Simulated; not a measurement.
The numbers below are computed, except where a source is named.
Species: Pr4+. Configuration: [Xe] 6p1 (not the ground configuration). Code: a radial shooting solver on a logarithmic mesh with Libxc functionals. Model: scalar-relativistic Kohn-Sham, LDA (Slater exchange, Perdew-Wang correlation), spin-polarised, spherical densities, finite nucleus; open shells are filled with parallel spins first (spin-orbit coupling, left out, can overturn this in heavy ions); Fermi nuclear charge, rms radius 4.8919 fm.

X-ray form factor f0, the Fourier transform of the density (f0(0) = 55):

sin(theta)/lambda (1/angstrom),f0 (electrons)
0.05,54.220
0.1,52.167
0.15,49.429
0.2,46.462
0.25,43.494
0.3,40.643
0.4,35.605
0.5,31.566
0.6,28.265
0.8,23.018
1,19.283
1.25,16.239
1.5,14.016
2,10.175

Run time: the calculation behind this needed 0.23 s of wall time on one thread (processor not recorded).
